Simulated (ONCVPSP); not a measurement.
BLYP ONCV dataset for Ac, scalar-relativistic all-electron reference.

ONCVPSP 4.0.1 was run on this input:

```
# ATOM AND REFERENCE CONFIGURATION
# atsym  z   nc   nv     iexc    psfile
  Ac 89.00   13    4  -106131      upf
#
#   n    l    f
    1    0    2.00
    2    0    2.00
    2    1    6.00
    3    0    2.00
    3    1    6.00
    3    2   10.00
    4    0    2.00
    4    1    6.00
    4    2   10.00
    4    3   14.00
    5    0    2.00
    5    1    6.00
    5    2   10.00
    6    0    2.00
    6    1    6.00
    6    2    1.00
    7    0    2.00
#
# PSEUDOPOTENTIAL AND OPTIMIZATION
# lmax
    3
#
#   l,   rc,      ep,       ncon, nbas, qcut
    0    3.00    0.00    4    7    4.50
    1    3.35    0.00    5    9    4.20
    2    4.00    0.00    4    9    4.00
    3    3.55    0.10    4    8    2.90
#
# LOCAL POTENTIAL
# lloc, lpopt,  rc(5),   dvloc0
    4    5    2.70    0.00
#
# VANDERBILT-KLEINMAN-BYLANDER PROJECTORs
# l, nproj, debl
    0    2    0.80
    1    2    0.70
    2    2    1.20
    3    1    2.90
#
# MODEL CORE CHARGE
# icmod, fcfact, rcfact
    0    0.00    0.00
#
# LOG DERIVATIVE ANALYSIS
# epsh1, epsh2, depsh
   -3.00    5.00    0.02
#
# OUTPUT GRID
# rlmax, drl
    6.00    0.01
#
# TEST CONFIGURATIONS
# ncnf
    4
# nvcnf
#   n    l    f
    4
    6    0    2.00
    6    1    6.00
    6    2    1.00
    7    0    1.00
#
    4
    6    0    2.00
    6    1    6.00
    6    2    1.00
    7    0    0.00
#
    4
    6    0    2.00
    6    1    6.00
    6    2    0.00
    7    0    0.00
#
    4
    6    0    2.00
    6    1    6.00
    6    2    0.00
    7    0    2.00
#
```

Command:

```bash
oncvpsp.x < Ac.dat > Ac.out
```

Output (shortened: citation, most of the input echo, consistency checks and plot data are left out):

```
[... start of the log left out ...]
    Energy error per electron        Cutoff
         Ha          eV             Ha
         0.01000     0.27211        2.68
         0.00100     0.02721        3.90
         0.00010     0.00272        4.95
         0.00001     0.00027        5.89

Calculating optimized projector #   2

 for l=   2

    Fraction of norm inside rc  0.230209
    Optimizing pswf for qcut=   4.00 a_B^-1,  ecut=   8.01 Ha
    Residual kinetic energy error=  2.08D-08 Ha

    Energy error per electron        Cutoff
         Ha          eV             Ha
         0.01000     0.27211        3.47
         0.00100     0.02721        4.67
         0.00010     0.00272        5.52
         0.00001     0.00027        6.33

   Wellstate for l =  3  n =  6
     eigenvalue =   0.1000
     asymptotic potential =   0.6000
     half-point radius = 19.2579

Calculating optimized projector #   1

 for l=   3

    Fraction of norm inside rc  0.050650
    Optimizing pswf for qcut=   2.90 a_B^-1,  ecut=   4.20 Ha
    Residual kinetic energy error=  2.75D-02 Ha
 ERROR pspot:  first pseudo wave function has node,          program will stop
 ERROR pspot: try changing psp parameters for this l
```

The run stopped because the optimised pseudo-wave of the first projector has a node, so the radial equation cannot be inverted for a potential.

The run took about 2.5 s on one core of a shared server CPU.
